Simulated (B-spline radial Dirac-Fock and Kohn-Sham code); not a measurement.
**2s emission of Fm⁺**

System: Fm⁺, configuration [Rn] 5f12 7s1.

Input file task.json (cfg lists n, l and occupation; rrms is the nuclear radius in fm):

```json
{"items": [{
  "Z": 100,
  "q": 1,
  "cfg": [[1, 0, 2], [2, 0, 2], [2, 1, 6], [3, 0, 2], [3, 1, 6], [3, 2, 10], [4, 0, 2], [4, 1, 6], [4, 2, 10], [4, 3, 14], [5, 0, 2], [5, 1, 6], [5, 2, 10], [5, 3, 12], [6, 0, 2], [6, 1, 6], [7, 0, 1]],
  "A": 257,
  "rrms": 5.8852,
  "do": ["binding", "quiet", "decay"],
  "holes": ["K", "L1", "L2", "L3", "M1", "M2", "M3", "M4", "M5", "N1", "N2", "N3", "N4", "N5", "N6", "N7"]
}]}
```

Command: `python xray_run.py task.json out`

Method: independent-particle rates on relativistic LDA orbitals of the hole state (multipoles up to L = 3, Coulomb Auger matrix elements, transition energies from Dirac-Fock). Computed with a B-spline atomic structure program.

| line | multipole | energy (eV) | width (meV) | share (%) |
| --- | --- | --- | --- | --- |
| L1-L3 | E1 | 6718.1 | 334 | 8.80 |
| Lβ4 | E1 | 20799.4 | 1380 | 36.3 |
| Lβ3 | E1 | 22169.4 | 938 | 24.8 |
| L1-M4 | E2 | 22830.0 | 76.0 | 2.00 |
| L1-M5 | E2 | 23090.3 | 112 | 2.97 |
| Lγ2 | E1 | 25825.3 | 380 | 10.0 |
| Lγ3 | E1 | 26200.3 | 313 | 8.26 |
| L1-N4 | E2 | 26513.1 | 13.7 | 0.361 |
| L1-N5 | E2 | 26579.7 | 22.1 | 0.584 |
| L1-N7 | E3 | – | 0.413 | 0.0109 |
| L1-O2 | E1 | 27211.1 | 101 | 2.67 |
| Lγ4 | E1 | 27306.3 | 85.0 | 2.24 |
| L1-O4 | E2 | 27430.3 | 2.78 | 0.0734 |
| L1-O5 | E2 | 27444.6 | 4.54 | 0.120 |
| L1-P2 | E1 | 27547.4 | 17.2 | 0.453 |
| L1-P3 | E1 | 27562.7 | 12.6 | 0.333 |

The listed lines hold 100.0 % of the radiative rate. A dash stands for an energy that rests on an unreliable hole state. The radiative width is 3.79 eV in the length form and 3.83 eV in the velocity form; the two differ because the transition energies are not eigenvalue differences of the potential that gave the orbitals.
